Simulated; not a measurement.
Relaxation path of Cl2H4OSi2 (intended: SMILES O[Si]([SiH3])(Cl)Cl) (torsions set: H6-O1-Si2-Cl4 = -60 deg, Cl4-Si2-Si3-H7 = -120 deg). Calculation: PBE/def2-TZVP, restricted.

```xyz
9

O     -1.6455    -0.2425    -1.2307
Si    -0.8891    -0.0108     0.2926
Si     1.3063     0.2801     0.0025
Cl    -1.2148    -1.6889     1.5021
Cl    -1.6953     1.6840     1.2199
H     -1.2156    -1.0528    -1.6041
H      1.6952     1.5986     0.5240
H      1.6220     0.2039    -1.4314
H      2.0368    -0.7716     0.7251
```
Charge 0, spin multiplicity 1.

Energy above the end point at the optimiser's evaluations (trial steps that it rejected included):

| evaluation | kcal/mol |
|---|---|
| 1 | 8.08 |
| 3 | 3.67 |
| 6 | 2.63 |
| 8 | 2.37 |
| 11 | 1.80 |
| 13 | 1.41 |
| 16 | 0.92 |
| 18 | 0.07 |
| 21 | 0.01 |
| 23 | 0.00 |
| 26 | 0.00 |
| 28 | 0.00 |

Distances along the way (Å):

| evaluation | Si2–Si3 | O1–Si2 | Si3–H8 |
|---|---|---|---|
| 1 | 2.23 | 1.72 | 1.47 |
| 6 | 2.35 | 1.66 | 1.50 |
| 11 | 2.35 | 1.65 | 1.50 |
| 17 | 2.34 | 1.66 | 1.49 |
| 22 | 2.34 | 1.65 | 1.49 |
| 28 | 2.34 | 1.65 | 1.49 |

Outcome: the intended bonds are there; minimum (Cs). On the way the run lingered on a plateau 2.58 kcal/mol above its end.
